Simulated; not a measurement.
The numbers below are computed, except where a source is named.
Question: Species: Cm62+. Configuration: [Ar] 3d10 4s2 4p4. Level of theory: Dirac Kohn-Sham, LB94 model potential, spin-unpolarised, spherical densities, finite nucleus; open shells fill j = l - 1/2 first; Fermi nuclear charge, rms radius 5.8153 fm (a radial shooting solver on a logarithmic mesh with Libxc functionals). Some entries of the table are withheld. Estimate them.

orbital,occ.,eigenvalue (eV),<r^2> (bohr^2),<1/r> (bohr^-1)
1s1/2,2,-132550.1,(1),132.5
2s1/2,2,-28239.14,0.003368,33.91
2p1/2,2,-27461.85,0.002291,33.96
2p3/2,4,-22675.45,0.003439,24.03
3s1/2,2,(2),0.02126,12.46
3p1/2,2,-9522.185,0.01891,12.40
3p3/2,4,-8369.093,0.02444,9.771
3d3/2,4,(3),0.01809,(4)
3d5/2,6,(5),0.01954,(6)
4s1/2,2,-4803.139,0.08271,5.988
4p1/2,2,-4646.680,0.07988,5.926
4p3/2,2,-4247.524,0.09612,4.988

Answer: 
(1) 1s1/2 <r^2> (bohr^2): 0.0002313
(2) 3s1/2 eigenvalue (eV): -9875.598
(3) 3d3/2 eigenvalue (eV): -7820.335
(4) 3d3/2 <1/r> (bohr^-1): 9.656
(5) 3d5/2 eigenvalue (eV): -7588.193
(6) 3d5/2 <1/r> (bohr^-1): 9.150

Cost: the calculation behind this needed 0.11 s of wall time on one thread (processor not recorded).
